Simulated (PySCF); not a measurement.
Isomers of C10H12O, from PySCF, PBE0-D3(BJ)/def2-SVP geometry optimisation, gas phase. One conformer each, no zero-point energy, no frequencies.

Question: Which is lower in electronic energy at this level?
A. `[CH3:1][c:2]1[cH:3][c:4]([CH3:5])[c:6]([CH:7]=[O:8])[c:9]([CH3:10])[cH:11]1` with C4–C6–C7–O8 180°: A = 1670, B = 921.3, C = 600.4 MHz, dipole 3.35 D
B. `[CH3:1][O:2][c:3]1[c:4]([CH3:5])[cH:6][cH:7][c:8]2[c:9]1[CH2:10][CH2:11]2` with C1–O2–C3–C4 -179°: A = 1493, B = 1187, C = 672.7 MHz, dipole 1.67 D

Answer: A. That is mesitaldehyde (`CC1=CC(C)=C(C=O)C(C)=C1`), 28.0 kcal/mol below the other.

```csv
SMILES,mapped SMILES,E (Eh),relative (kcal/mol),relative (kJ/mol),dipole (D)
Cc1cc(C)c(C=O)c(C)c1,[CH3:1][c:2]1[cH:3][c:4]([CH3:5])[c:6]([CH:7]=[O:8])[c:9]([CH3:10])[cH:11]1,-462.66380,0.0,0.0,3.35
COc1c(C)ccc2c1CC2,[CH3:1][O:2][c:3]1[c:4]([CH3:5])[cH:6][cH:7][c:8]2[c:9]1[CH2:10][CH2:11]2,-462.61916,28.0,117.2,1.67
```

As drawn, the lower has a C=O bond, which the higher lacks; the higher has a four-membered ring, which the lower lacks.

Run times: of two timed runs behind this (PBE0-D3(BJ)/def2-SVP geometry optimisation; inputs of 23 atoms), the shorter needed 2.3 min of wall time and the longer 3.9 min, on 1 to 2 threads of Intel Xeon Platinum 8488C (where recorded). Some hosts were shared with other jobs, which can slow a run.
